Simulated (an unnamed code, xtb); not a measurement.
Molecule: AlBr₂, net charge 1, singlet state. It need not be the lowest isomer of its formula. SMILES: [Br][Al+][Br]

Atoms: Al1, Br2, Br3. Bonds: Al1-Br2, Al1-Br3.

Optimised bond lengths (Å) and angles (degrees) at several levels: GFN-FF with xtb; GFN1-xTB with xtb; GFN2-xTB with xtb; B3LYP-D3(BJ)/def2-TZVP with the unnamed code.

```json
[
 {"coordinate": "Al1-Br2", "GFN-FF": "2.403", "GFN1-xTB": "2.231", "GFN2-xTB": "2.210", "B3LYP-D3(BJ)/def2-TZVP": "2.156"},
 {"coordinate": "Br2-Al1-Br3", "GFN-FF": "180.0", "GFN1-xTB": "180.0", "GFN2-xTB": "180.0", "B3LYP-D3(BJ)/def2-TZVP": "180.0"}
]
```
